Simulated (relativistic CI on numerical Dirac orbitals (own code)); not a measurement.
# Line list: Forbidden lines, Md C

Computed by Dirac-Coulomb-Breit CI, orbitals from a KLI potential per configuration, a model potential for QED, unscaled Slater integrals (own radial code, finite nucleus).

CI space: 1s2, 1s 2s, 1s 2p, 1s 3s, 1s 3p, 1s 3d, 1s 4s, 1s 4p, 1s 4d, 1s 4f, 1s 5s, 1s 5p, 1s 5d, 1s 5f, 1s 5g, 1s 6s, 1s 6p, 1s 6d, 2s2. Levels of other configurations are missing.

```tsv
λ vac (Å)	Lower	Upper	Type	A (s⁻¹)	gf	Branching (%)
0.0784	1s2 1S_0 [1]	1s 6d 1D_2 [59]	E2	8.32e+13	3.83e-04	8.9
0.0784	1s2 1S_0 [1]	1s 6d 3D_2 [55]	E2	7.33e+13	3.38e-04	6.5
0.0784	1s2 1S_0 [1]	1s 6p 3P°_2 [54]	M2	2.19e+13	1.01e-04	5.5
0.0785	1s2 1S_0 [1]	1s 6s 3S_1 [50]	M1	1.94e+13	5.37e-05	4.5
0.0792	1s2 1S_0 [1]	1s 5d 1D_2 [43]	E2	1.36e+14	6.41e-04	8.5
0.0793	1s2 1S_0 [1]	1s 5d 3D_2 [37]	E2	1.21e+14	5.71e-04	6.3
0.0793	1s2 1S_0 [1]	1s 5p 3P°_2 [36]	M2	3.77e+13	1.78e-04	6.0
0.0795	1s2 1S_0 [1]	1s 5s 3S_1 [32]	M1	3.34e+13	9.50e-05	4.9
0.0808	1s2 1S_0 [1]	1s 4d 1D_2 [29]	E2	2.37e+14	1.16e-03	7.8
0.0809	1s2 1S_0 [1]	1s 4d 3D_2 [23]	E2	2.15e+14	1.05e-03	5.8
0.0809	1s2 1S_0 [1]	1s 4p 3P°_2 [22]	M2	7.27e+13	3.57e-04	7.0
0.0814	1s2 1S_0 [1]	1s 4s 3S_1 [18]	M1	6.43e+13	1.92e-04	5.6
0.0845	1s2 1S_0 [1]	1s 3d 1D_2 [17]	E2	4.10e+14	2.19e-03	6.0
0.0848	1s2 1S_0 [1]	1s 3d 3D_2 [13]	E2	3.81e+14	2.05e-03	4.6
0.0848	1s2 1S_0 [1]	1s 3p 3P°_2 [12]	M2	1.64e+14	8.85e-04	9.9
0.0860	1s2 1S_0 [1]	1s 3s 3S_1 [8]	M1	1.43e+14	4.75e-04	7.7
0.0978	1s2 1S_0 [1]	1s 2p 3P°_2 [6]	M2	4.55e+14	3.26e-03	63.2
0.1036	1s2 1S_0 [1]	1s 2s 3S_1 [2]	M1	3.53e+14	1.71e-03	100.0
0.3379	1s 2p 3P°_1 [3]	1s 5f 3F°_3 [40]	E2	3.07e+13	3.68e-03	3.8
0.3395	1s 2p 3P°_0 [4]	1s 5f 3F°_2 [42]	E2	1.81e+13	1.56e-03	2.2
0.3694	1s 2p 3P°_1 [3]	1s 4f 3F°_3 [26]	E2	4.33e+13	6.20e-03	2.8
0.4167	1s 2p 3P°_2 [6]	1s 5f 3F°_4 [45]	E2	3.68e+13	8.63e-03	4.9
0.4177	1s 2p 1P°_1 [7]	1s 5f 1F°_3 [47]	E2	3.14e+13	5.75e-03	4.2
0.4647	1s 2p 3P°_2 [6]	1s 4f 3F°_4 [30]	E2	5.44e+13	1.59e-02	3.8
0.4659	1s 2p 1P°_1 [7]	1s 4f 1F°_3 [31]	E2	4.65e+13	1.06e-02	3.3
1.1987	1s 3d 3D_2 [13]	1s 5g 3G_4 [44]	E2	1.03e+13	2.00e-02	2.3
1.2552	1s 3d 3D_3 [16]	1s 5g 3G_5 [48]	E2	1.10e+13	2.86e-02	2.5
1.2559	1s 3d 1D_2 [17]	1s 5g 1G_4 [49]	E2	1.02e+13	2.17e-02	2.3
```

Terms are leading LS components. Brackets give the number of a level in order of energy, since labels repeat. The list gives strong lines, with weight on those to low levels, among the lowest 59 of 60 levels, so that lines to higher ones, which can be the strongest, are missing. Levels whose partners in the same complex of configurations lie outside the list can be far off, and so can their lines. Rates are taken at the computed energies, electric ones in the length gauge.

At this charge energies of transitions that change n are usually good to better than 1 %, and those within a shell (Δn = 0) to a few per cent.

LS names give the leading component of a level, which can be under half, so a name can repeat, a term be missing and a line seem to break the LS rules.

Run time: a run of the calculation behind this took 2.6 s of wall time on one thread (processor not recorded).
